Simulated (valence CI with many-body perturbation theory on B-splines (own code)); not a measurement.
## Sg⁸⁴⁺: calculated level list

Computed by valence CI with perturbative core correlation (CI+MBPT): four valence electrons over a frozen Dirac-Fock core [Ar], radial functions for each j: 7 s, 7 p, 8 d, 6 f, 4 g, 1 h, with the one-electron correlation potential Σ1, the two-electron term Σ2, the three-electron term Σ3, Breit, model QED; selected CI, second order for the rest, scaled by the run's own slope (own B-spline code, finite nucleus).

No measured spectrum was set against this ion. As an estimate, large intervals hold to a few tenths of a per cent, small ones and those within an open d or f shell to about a per cent. Excitations out of the core, of the other parity, are not computed and may begin above about 395 eV (a cautious bound); beyond it only levels of the ground parity were kept, without lifetimes. Only levels of the ground parity were solved; by the run's estimate the other parity begins above the list, which can be wrong where configurations are misplaced.

Levels 1 to 11 of 11, with energies above the lowest level, (3d3/2^4) J=0. "Leading %" is the weight of the configuration and term that name the level; weights of strongly mixed levels are sums over their largest components and can fall short. In the jj column 3d3/2^4 stands for four electrons in 3d with j = 3/2.

```
No.  Configuration  Term  J  E (eV)  Leading %      g               Leading jj
  1            3d⁴    ³P  0    0.00         62                 3d3/2^4 (100 %)
  2            3d⁴    ⁵D  1  377.56         51  1.476    3d3/2^3 3d5/2 (100 %)
  3            3d⁴    ¹G  4  392.68         28  1.028    3d3/2^3 3d5/2 (100 %)
  4            3d⁴    ¹D  2  402.54         23  1.144    3d3/2^3 3d5/2 (100 %)
  5            3d⁴    ³F  3  406.84         33  1.064    3d3/2^3 3d5/2 (100 %)
  6            3d⁴    ⁵D  2  766.81         63  1.345  3d3/2^2 3d5/2^2 (100 %)
  7            3d⁴    ⁵D  0  769.13         68         3d3/2^2 3d5/2^2 (100 %)
  8            3d⁴    ³H  4  770.64         41  1.107  3d3/2^2 3d5/2^2 (100 %)
  9            3d⁴    ⁵D  3  775.57         46  1.184  3d3/2^2 3d5/2^2 (100 %)
 10            3d⁴    ³H  5  776.82         65  1.065  3d3/2^2 3d5/2^2 (100 %)
 11            3d⁴    ¹I  6  779.09         58  1.042  3d3/2^2 3d5/2^2 (100 %)
```

The ionisation energy to 3d³ ²D3/2 of the next ion comes out as 12323 eV (NIST: 12320 ± 200 eV (theoretical)). All 11 levels together are meant to be complete up to 394.85 eV.

The calculation behind this took 18 s (wall time) on one thread of Intel Xeon at 2.3 GHz. The host was shared with other jobs.
